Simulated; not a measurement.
Se2+, 32 electrons, occupied as [Ar] 3d10 4s2 4p2.

Calculated with a radial shooting solver on a logarithmic mesh with Libxc functionals: Dirac Kohn-Sham, BLYP, spin-unpolarised, spherical densities, point nucleus; open shells fill j = l - 1/2 first.

Energy parts (eV):
| part | energy |
|---|---|
| total | -66108.038 |
| kinetic | 67699.304 |
| electron-nucleus | -158903.091 |
| Hartree | 27482.456 |
| exchange-correlation | -2386.707 |

Orbitals (lengths in bohr, moments of r in powers of bohr):
orbital  occ.  eigenvalue (eV)     <r^2>  small-component weight
1s1/2       2        -12526.88  0.002616                1.52e-02
2s1/2       2        -1629.380   0.04522                2.98e-03
2p1/2       2        -1464.351   0.03485                2.97e-03
2p3/2       4        -1422.552   0.03631                2.91e-03
3s1/2       2        -235.5968    0.3795                7.06e-04
3p1/2       2        -179.1769    0.3981                6.55e-04
3p3/2       4        -173.2893    0.4125                6.37e-04
3d3/2       4         -75.9840    0.4902                5.15e-04
3d5/2       6         -75.0855    0.4969                5.09e-04
4s1/2       2         -37.4434     3.253                1.10e-04
4p1/2       2         -25.6258     4.473                8.18e-05
4p3/2       0         -25.1084     4.614                7.97e-05
4d3/2       0         -10.7907     11.83                3.35e-05
4d5/2       0         -10.7566     11.91                3.33e-05
5s1/2       0         -11.5436     19.03                2.67e-05

The highest occupied level is 4p1/2 at -25.626 eV. The density falls to 0.001 e/bohr^3 at r = 3.58 bohr. For comparison, the ionisation energy in NIST's Atomic Spectra Database is 31.70 eV (measured). In exact Kohn-Sham theory the highest level is minus the ionisation energy, but local and semilocal functionals leave it too shallow, through self-interaction and a potential that decays too fast; potentials with the right tail come closer.

Beside tabulated values, note that spin-unpolarised runs miss the spin-polarisation part of the exchange energy of open shells.

Timing: the calculation behind this took 0.11 s of wall time on one thread (processor not recorded).
